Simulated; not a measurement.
PBE against PBE0 for Ga(Me)2(NH2) (SMILES [CH3][Ga]([CH3])[NH2]), multiplicity 1. Each level is taken at its own relaxed geometries (where no basis is named, def2-TZVP; DFT functionals carry a dispersion term only where D3 is named).

The structure compared is the lowest at PBE0 among those that both levels reach and that pass the checks made (modes over 15 cm⁻¹, clear bonding, no singlet with degenerate open orbitals and, where defined, T1 under 0.022 for singlets or 0.03 for open shells and <S²> within 0.1 of the pure value). Its geometry at PBE0:

```xyz
12

Ga     0.0916    -0.0227     0.1007
C     -1.3034    -1.3867    -0.1595
H     -1.2524    -1.8011    -1.1696
H     -2.2975    -0.9480    -0.0419
H     -1.2045    -2.2075     0.5527
C      0.3042     1.6315    -0.9446
H      0.4324     1.4032    -2.0057
H      1.1664     2.2120    -0.6122
H     -0.5862     2.2591    -0.8561
N      1.3000    -0.3189     1.4360
H      2.0559     0.3045     1.6638
H      1.2934    -1.1257     2.0368
```
Charge 0, spin multiplicity 1.

```
quantity                                                                                                                                                             PBE   PBE0  PBE − PBE0
-----------------------------------------------------------------------------------------------------------------------------------------------------------------  -----  -----  ----------
C[N](C)[GaH2] (C2v) above [CH3][Ga]([CH3])[NH2] (C2v) (kcal/mol)                                                                                                    28.9   29.8        -0.9
lost Ga–C, Ga–N, C–H, C–H …; formed Ga–H, Ga–H, Ga–H, C–C … (bonds: 1 C–C, 1 C–Ga, 3 C–H, 1 C–N, 3 Ga–H, 2 H–N) (Cs) above [CH3][Ga]([CH3])[NH2] (C2v) (kcal/mol)   52.7   54.4        -1.7
mean C–Ga bond (Å)                                                                                                                                                 1.981  1.968      +0.012
mean C–H bond (Å)                                                                                                                                                  1.099  1.092      +0.007
mean N–Ga bond (Å)                                                                                                                                                 1.840  1.825      +0.015
mean N–H bond (Å)                                                                                                                                                  1.015  1.006      +0.009
highest mode (cm⁻¹)                                                                                                                                                 3599   3716        -117
harmonic zero-point energy (kcal/mol)                                                                                                                              58.95  60.70       -1.75
```

Energy differences are electronic, without zero-point terms. The ab initio and DFT runs are restricted. Only some starts were tried; other isomers or loose complexes may lie lower. Modes are matched by rank, not by symmetry. 

PBE0 is itself an approximate functional, so these are differences between two approximations. Differences are taken before rounding.
Bonds are judged by distance (1.2 times the sum of covalent radii, 1.32 for bridging hydrogen, 1.5 where pieces are held stiffly; atoms across a flat four-ring of two O, N, S or halogen bridges, and doubly bridged s-block atoms, are not joined).
